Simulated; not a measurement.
Candidate structures and what became of them. CrF5. Multiplicity 2 throughout.

Calculation: PBE-D3(BJ)/def2-TZVP, unrestricted as run.

```csv
,start,first stationary point,final structure,point group,ΔE (kcal/mol)
A,square pyramidal,first-order saddle (C4v; square pyramidal; against the end: sorted bond angles differing by up to 33°),"same bonds, trigonal bipyramidal",C2v,0.0
B,pentagonal planar,minimum,"same bonds, trigonal bipyramidal",C2v,0.0
C,trigonal bipyramidal,minimum,"same bonds, trigonal bipyramidal",C2v,0.0
```

A symmetric start tends to keep its symmetry and may stop on a saddle point; such points were followed down their imaginary modes. ΔE is the electronic energy of the final structure above the lowest one found. Bonds are judged by distance (1.2 times the sum of covalent radii, 1.32 for bridging hydrogen, 1.5 where pieces are held stiffly; atoms across a flat four-ring of two O, N, S or halogen bridges, and doubly bridged s-block atoms, are not joined). These are local relaxations, not a global search.
The multiplicity was held at 2; other spin states were not compared, and one may lie lower.
B: The run left the plane of its flat start without a push: numerical noise or an electronic solution of lower symmetry broke it.
